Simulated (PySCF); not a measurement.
**`C[Se](=O)(=O)CC#N`, C3H5NO2Se**

Geometry (Å), atoms numbered from 1 in this order:
```xyz
12

C     1.449   -0.765    0.073
Se    0.470    0.883    0.302
O     1.110    2.025   -0.574
O     0.344    1.236    1.828
C    -1.335    0.521   -0.421
C    -1.704   -0.816   -0.093
N    -1.950   -1.901    0.171
H     1.528   -0.988   -0.986
H     0.939   -1.555    0.615
H     2.435   -0.578    0.500
H    -1.989    1.254    0.061
H    -1.296    0.682   -1.500
```

Method: GIAO BHandHLYP/pcSseg-1 magnetisability, rotational g tensor and spin-rotation constants, non-relativistic, gas phase in PySCF 2.14.0. Geometry: GFN2-xTB.

The calculation is non-relativistic, which matters for the atoms heavier than Zn.

Question: Give the nuclear spin-rotation constants along the inertial axes (H = +C I·J) beside the isotropic shieldings.

Answer: Rotational constants 3.5745, 1.4168, 1.3456 GHz. A star marks the isotopologue with that one atom substituted, in its own axes.
| atom | isotope | Caa (kHz) | Cbb (kHz) | Ccc (kHz) | mean (kHz) | σ (ppm) |
| --- | --- | --- | --- | --- | --- | --- |
| N7 | 14N | 0.356 | 0.250 | 0.307 | 0.304 | -56.2 |
| H8 | 1H | -0.443 | -0.141 | 0.029 | -0.185 | 29.3 |
| H9 | 1H | -0.082 | -0.113 | -0.106 | -0.100 | 28.2 |
| H10 | 1H | -0.102 | -0.062 | -0.162 | -0.108 | 28.8 |
| H11 | 1H | -0.405 | 0.008 | -0.111 | -0.169 | 28.2 |
| H12 | 1H | -0.426 | -0.146 | 0.038 | -0.178 | 28.4 |
| C1 | 13C* | 0.700 | 0.200 | 0.243 | 0.381 | 146.5 |
| Se2 | 77Se* | 9.190 | 4.125 | 2.850 | 5.388 | 826.0 |
| O3 | 17O* | -0.945 | -0.405 | -0.275 | -0.542 | 89.7 |
| C5 | 13C* | 0.574 | 0.264 | 0.245 | 0.361 | 144.1 |
| C6 | 13C* | 0.570 | 0.419 | 0.568 | 0.519 | 67.6 |

For the geometry as given, no vibrational averaging.

Question: How do the rotational constants and the g tensor change when H8, H9, H10, H11, H12 are replaced by deuterium?

Answer: Constants 3.0556, 1.3859, 1.2679 GHz; g -0.0239, -0.0275, -0.0201, against -0.0271, -0.0282, -0.0214 before.

The PySCF run behind this (12 atoms in its input) needed 45 s of wall time on one thread of Arm Neoverse N1, with a peak memory of 0.92 GiB. The host was shared, so the time is rough.
